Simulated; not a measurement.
```yaml
crystal:
  periodic: [false, false, false]
  atoms:
    - {symbol: Ta, position_ang: [0.414526, 0.146938, 0.684998]}
    - {symbol: O, position_ang: [-0.732882, -1.133672, -0.237070]}
    - {symbol: O, position_ang: [1.671005, 0.816972, -0.306392]}
    - {symbol: O, position_ang: [-1.352649, 0.169762, -0.141536]}
basis:
  gaussian: {orbitals: def2-mTZVP, fitting: {mean_field: cc-pVTZ-jkfit}}
magnetization: {spin_polarized: false, initial_magnetization: 1}
hamiltonian: {xc: {name: PBEsol}, dispersion: d4}
scf: {lower_state_search: off}
output: {forces: true}
```

```sh
$ dft run in.yaml --threads 4 --pin off --events-out ev --progress --plain --max-ram 3916MiB
```

Q: Predict how the program answers.

A: The program refused the input.
```
Functional definition: PBEsol
Error: [file] the basis set cc-pVTZ-JKFIT has no functions for Ta
```

Time and hardware: the run behind this (4 atoms in its input) lasted 0.1 s of wall time on 4 threads of Arm Neoverse V1. The host was shared, so the time is rough. The program was a development build.
